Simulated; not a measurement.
A set of 12 reactions (group exchange), with CCSD(T)/CBS values in kJ/mol:

```json
{"reaction": "`[SiH3]S[SiH2]S` + `[AlH3]` → `[AlH2][SiH2]S` + `[SiH3]S`", "ΔE": "63.4"}
{"reaction": "`C[CH](O)[SnH3]` + `C=CCl` → `C=[CH][SnH3]` + `CC(O)Cl`", "ΔE": "-37.3"}
{"reaction": "`C[O][AlH][SeH]` + `CC` → `CC[SeH]` + `C[O][AlH2]`", "ΔE": "170.8"}
{"reaction": "`CC[Se][SiH2]C` + `OBO` → `CC[Se]B(O)O` + `C[SiH3]`", "ΔE": "11.1"}
{"reaction": "`B[CH]([GaH2])[SiH2]F` + `C[SiH2]O` → `C[SiH](O)[GaH2]` + `BC[SiH2]F`", "ΔE": "37.0"}
{"reaction": "`B/C=C/[SiH3]` + `BN=C` → `BC=NB` + `C=C[SiH3]`", "ΔE": "15.5"}
{"reaction": "`N[Si@@H]1N[C@@]1(O)F` + CH₄ → `C[C@@]1(F)N[Si@@H]1N` + H₂O", "ΔE": "-19.5"}
{"reaction": "`F[SiH2][AlH][GeH3]` + `OBO` → `OB(O)[SiH2]F` + `[AlH2][GeH3]`", "ΔE": "28.7"}
{"reaction": "`N[SiH]([SiH3])[SnH3]` + `C#CCC` → `C#C[CH](C)[SnH3]` + `N[SiH2][SiH3]`", "ΔE": "45.8"}
{"reaction": "`N/C=C/[SiH2]Cl` + `O[SiH](F)F` → `O[SiH](F)[SiH2]Cl` + `N/C=C\\F`", "ΔE": "285.7"}
{"reaction": "`C=C1C[SiH]1CF` + BH₃ → `B[SiH]1CC1=C` + `CF`", "ΔE": "-24.3"}
{"reaction": "`FC(F)(F)SC(F)(F)F` + `FCCl` → `FC(Cl)C(F)(F)F` + `FC(F)(F)S`", "ΔE": "-36.5"}
```

Calculated with an electronic-structure code (gas phase, PBE0-D4/def2-TZVP geometries, no zero-point term in ΔE). CBS: MP2 limit from def2 TZ/QZ plus the TZ coupled-cluster correction, frozen cores. This one scheme is used for every species. Double bonds are as drawn, so ΔE can hold a change between cis and trans. Functionals use def2-TZVPP. B3LYP here is the variant with VWN-RPA as its local correlation; programs differ in this. def2 core potentials past Kr. For Ga, Ge, Se, Sn outer-core shells are correlated without core-valence functions, which leaves a few kJ/mol of doubt a bond. Scalar relativity is left out up to krypton. One conformer a species, not always the lowest.

Q: Give the mean, mean absolute and largest difference (level minus CCSD(T)/CBS, kJ/mol) for: PBE-D4, r2SCAN-D4, PBE0-D4, B3LYP-D4, ωB97M-V, r2SCAN, B3LYP, HF/def2-TZVPP, MP2/def2-TZVPP, CCSD/def2-TZVPP, HF/def2-QZVPP, MP2/def2-QZVPP, MP2/CBS(def2), CCSD/CBS(def2). (Best estimate.)

A: Computed: 
| level | mean | mean absolute | largest |
| --- | --- | --- | --- |
| PBE-D4 | -3.5 | 10.5 | -36.1 |
| r2SCAN-D4 | -0.4 | 5.4 | 13.7 |
| PBE0-D4 | -1.6 | 6.9 | -21.7 |
| B3LYP-D4 | -0.7 | 5.1 | -14.7 |
| ωB97M-V | 0.6 | 3.9 | 10.9 |
| r2SCAN | -0.6 | 5.8 | 14.5 |
| B3LYP | -1.9 | 6.8 | -17.5 |
| HF/def2-TZVPP | 1.0 | 8.4 | 17.3 |
| MP2/def2-TZVPP | 2.1 | 5.2 | 19.3 |
| CCSD/def2-TZVPP | -1.4 | 3.3 | -6.5 |
| HF/def2-QZVPP | 1.2 | 8.1 | 16.3 |
| MP2/def2-QZVPP | 3.0 | 4.9 | 20.7 |
| MP2/CBS(def2) | 3.6 | 5.5 | 20.5 |
| CCSD/CBS(def2) | 0.1 | 1.5 | 3.5 |

The largest T1 diagnostic in the set is 0.017, for `BC=NB` (customary mark 0.02).

CCSD(T)/CBS is a level of theory with its own doubt, and the functionals carry their triple-zeta basis error, so these figures describe this set and don't rank the functionals.

Wall-clock times of runs on species here (3 to 15 atoms): PBE-D4/def2-TZVPP single point (47 runs), 0.25 to 6 s each on 2 to 4 threads, plus one NVIDIA H100 GPU for 5 of the runs; r2SCAN-D4/def2-TZVPP single point (47 runs), 0.45 to 12 s each on 2 to 4 threads, plus one NVIDIA H100 GPU for 5 of the runs; MP2/def2-QZVPP single point (35 runs), 4.4 to 50 s each on 2 to 4 threads, plus one NVIDIA H100 GPU for 5 of the runs; PBE0-D4/def2-TZVP vibrational analysis (32 runs), 0.8 s to 4.6 min each on 2 to 4 threads, plus one NVIDIA H100 GPU for one of the runs. They ran on various AMD EPYC, Arm Neoverse and Intel Xeon processors (where recorded). Some hosts and some GPUs were shared with other jobs. The program was a development build.
